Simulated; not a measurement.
The lithium ion Li2+, configuration 1s0.5 2p0.5 (fractional occupations, a model configuration). Method: scalar-relativistic Kohn-Sham, exchange-only LDA, spin-polarised, spherical densities, finite nucleus; open shells are filled with parallel spins first; Fermi nuclear charge, rms radius 2.444 fm; computed with a radial shooting solver on a logarithmic mesh with Libxc functionals.

Normalised radial functions P(r) = r R(r), r in bohr:

```
   r/bohr * 1s up, o 3p up (the largest magnitude, 1.28, reaches the edge; | marks zero, & curves that meet)
  0.02892                             o     *
   0.0359                             o      *
  0.04455                             o        *
  0.05529                             o         *
  0.06862                             o           *
  0.08585                             o              *
   0.1066                             o                *
   0.1322                             o                   *
   0.1641                             |o                    *
   0.2037                             |o                      *
   0.2528                             |o                        *
   0.3138                             | o                        *
   0.3925                             |  o                       *
   0.4872                             |   o                    *
   0.6046                             |    o               *
   0.7504                             |     o          *
   0.9314                             |     o     *
    1.156                             |      o*
    1.435                             |   * o
    1.795                             | *o
    2.228                             o*
    2.765                        o    *
    3.431                    o        *
    4.258                  o          *
    5.285                   o         *
    6.559                      o      *
    8.206                         o   *
    10.18                           o *
    12.64                             &
    15.69                             &
```

1s up: eigenvalue -111.70 eV, 0 radial nodes, <r> = 0.496 bohr, 90 % of the charge inside 0.882 bohr. 3p up (empty): eigenvalue -8.015 eV, 1 radial node at r = 2.20 bohr, <r> = 4.81 bohr, 90 % of the charge inside 7.13 bohr.

Timing: the calculation behind this took 0.03 s (wall time) on one thread (processor not recorded).
